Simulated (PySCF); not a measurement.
## The first ionisation energy along the 6p block

All values are computed (PySCF 2.14, energy differences of UHF-based or UKS calculations, no spin-orbit coupling). Values in eV. The last column holds reference values (NIST; (s) semi-empirical, (t) theoretical, else measured). Unmarked ones compare directly (S terms, centres of terms, or small fine structure); those marked * lie between the lowest fine-structure levels and include a spin-orbit shift.

| element | configurations | UHF | MP2 (valence) | SCS-MP2 (valence) | reference |
| --- | --- | --- | --- | --- | --- |
| Pb (cc-pVTZ-PP with ECP60MDF, ECP) | [Xe] 4f14 5d10 6s2 6p2 → [Xe] 4f14 5d10 6s2 6p1 | 6.582 | 6.836 | 6.775 | 7.417 * |
| Po (cc-pVTZ-PP with ECP60MDF, ECP) | [Xe] 4f14 5d10 6s2 6p4 → [Xe] 4f14 5d10 6s2 6p3 | 7.296 | 7.903 | 7.958 | 8.418 * |
| At (cc-pVTZ-PP with ECP60MDF, ECP) | [Xe] 4f14 5d10 6s2 6p5 → [Xe] 4f14 5d10 6s2 6p4 | 9.036 | 9.712 | 9.714 | 9.318 * |
| Rn (cc-pVTZ-PP with ECP60MDF, ECP) | [Rn] → [Xe] 4f14 5d10 6s2 6p5 | 10.844 | 11.573 | 11.515 | 10.748 * |

For Pb, Po, At a determinant mixes LS terms or the coupling is close to jj, so these rows are model values.

"Valence" correlates the outer s and p shells and, in groups 3 to 12 and the f block, the outer d or f shell, open or full, or the next shell where the ion has no valence electron left; the wider scheme adds the next inner shell.
